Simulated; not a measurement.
C3H3, charge +1, singlet, geometry from GFN2-xTB (a state made from the parent by changing its charge); CCSD(T)/cc-pVDZ.

The input:
Input:
```yaml
crystal:
  periodic: [false, false, false]
  atoms:
    - {symbol: C, position_ang: [1.25797872, 0.12602999, 0.41916556]}
    - {symbol: C, position_ang: [0.09546177, 0.00580433, 0.03329170]}
    - {symbol: C, position_ang: [-1.16600528, -0.11676867, -0.38853805]}
    - {symbol: H, position_ang: [2.26494815, 0.24117708, 0.74906539]}
    - {symbol: H, position_ang: [-1.66396864, 0.70751037, -0.89936708]}
    - {symbol: H, position_ang: [-1.72559073, -1.03908139, -0.23321361]}
basis:
  gaussian:
    orbitals: cc-pVDZ
total_charge: 1
magnetization: {spin_polarized: false}
correlation: {method: ccsd_t}
```

Q: Predict the main parts of the log of this run.

A: 
```
Functional definition: HF
527 factors; integrals over basis functions are off by at most 1.3e-3 eV
mean field evaluation 1: about -3125.9132 eV, gradient 2.7e1 eV
mean field evaluation 2: about -3125.9144 eV, gradient 2.7e1 eV
mean field evaluation 4: about -3128.1222 eV, gradient 3.6e0 eV
mean field evaluation 8: about -3128.1729 eV, gradient 2.2e-1 eV
mean field evaluation 16: about -3128.1647 eV, gradient 1.3e0 eV
mean field -3128.17376737 eV, -114.9582655987 hartree, gradient 1.6e-6 eV, S^2 0.000000; 0 other end points of the search recorded, 0 dependent functions left out; unrestricted orbitals would lower it
mean field evaluation 32: about -3128.0974 eV, gradient 4.2e0 eV
3 core orbitals not correlated
reference -3128.17376737 eV, -114.9582655987 hartree; 7, 7 occupied and 47, 47 virtual orbitals, 527 factors
second order -9.56689562 eV of doubles, -0.00000000 eV of singles
cycle   1  -9.89037208 eV  change   -3.2e-1 eV  update   9.8e-2
cycle   2  -10.26656979 eV  change   -3.8e-1 eV  update   3.3e-2
cycle   3  -10.36912213 eV  change   -1.0e-1 eV  update   1.7e-2
cycle   4  -10.36631333 eV  change    2.8e-3 eV  update   4.7e-3
cycle   5  -10.36458970 eV  change    1.7e-3 eV  update   1.6e-3
cycle   6  -10.36437133 eV  change    2.2e-4 eV  update   5.3e-4
cycle   7  -10.36429848 eV  change    7.3e-5 eV  update   2.8e-4
cycle   8  -10.36433294 eV  change   -3.4e-5 eV  update   1.4e-4
cycle   9  -10.36430167 eV  change    3.1e-5 eV  update   5.0e-5
cycle  10  -10.36430660 eV  change   -4.9e-6 eV  update   1.4e-5
perturbative correction -0.49048789 eV, -0.0180250974 hartree
Total energy: -3139.02856186 eV, -115.3571719385 hartree
```
